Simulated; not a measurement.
Values are calculated unless marked as measured or tabulated.
Species: Xe3+. Configuration: [Kr] 4d10 5s2 5p3.

Level of theory: scalar-relativistic Kohn-Sham, BLYP, spin-polarised, spherical densities, finite nucleus; open shells are filled with parallel spins first (spin-orbit coupling, left out, can overturn this in heavy ions); Fermi nuclear charge, rms radius 4.7859 fm (a radial shooting solver on a logarithmic mesh with Libxc functionals).

Energy parts (hartree):
total: -7445.37654
kinetic: 7829.54536
electron-nucleus: -17957.25082
Hartree: 2868.59744
exchange-correlation: -186.26851

Orbitals (lengths in bohr, moments of r in powers of bohr; r(90%) holds 90 % of the orbital's charge):
orbital  occ.  eigenvalue (hartree)      <r>  r(90%)      <r^2>
1s up       1             -1264.527  0.02666  0.0480  0.0009638
1s down     1             -1264.521  0.02666  0.0480  0.0009637
2s up       1             -197.8515   0.1146   0.177    0.01549
2s down     1             -197.8489   0.1146   0.177    0.01549
2p up       3             -177.6817   0.1003   0.163    0.01228
2p down     3             -177.6772   0.1003   0.163    0.01228
3s up       1             -41.44312   0.3065   0.450     0.1073
3s down     1             -41.43842   0.3064   0.450     0.1073
3p up       3             -34.92872   0.3044   0.457     0.1075
3p down     3             -34.92337   0.3044   0.457     0.1074
3d up       5             -25.26132   0.2809   0.441    0.09328
3d down     5             -25.25618   0.2809   0.441    0.09327
4s up       1              -8.48016   0.7163    1.03     0.5794
4s down     1              -8.46903   0.7162    1.03     0.5791
4p up       3              -6.41528   0.7644    1.12     0.6653
4p down     3              -6.40379   0.7638    1.11     0.6639
4d up       5              -3.40524   0.8747    1.33     0.8925
4d down     5              -3.38880   0.8707    1.32     0.8827
4f up       0              -0.58250    1.977    3.45      5.083
4f down     0              -0.52907    2.044    3.68      5.574
5s up       1              -1.87526    1.747    2.50      3.416
5s down     1              -1.79155    1.745    2.51      3.416
5p up       3              -1.38684    2.003    2.89      4.503
5p down     0              -1.30192    2.025    2.94      4.624
6s up       0              -0.67950    3.748    5.28      15.64

The highest occupied level is 5p up at -37.738 eV. The electron density at the nucleus is 2.808e+05 e/bohr^3 (large components only). The spin density at the nucleus is -2.375 e/bohr^3 (1s -0.654, 2s 0.173, 3s 0.138, 4s 0.426, 5s -2.458). Spin moment in Bohr magnetons: 3. For comparison, the ionisation energy in NIST's Atomic Spectra Database is 42.2 eV (measured). In exact Kohn-Sham theory the highest level is minus the ionisation energy, but local and semilocal functionals leave it too shallow, through self-interaction and a potential that decays too fast; potentials with the right tail come closer.

The run behind this took 0.25 s of wall time on one thread (processor not recorded).
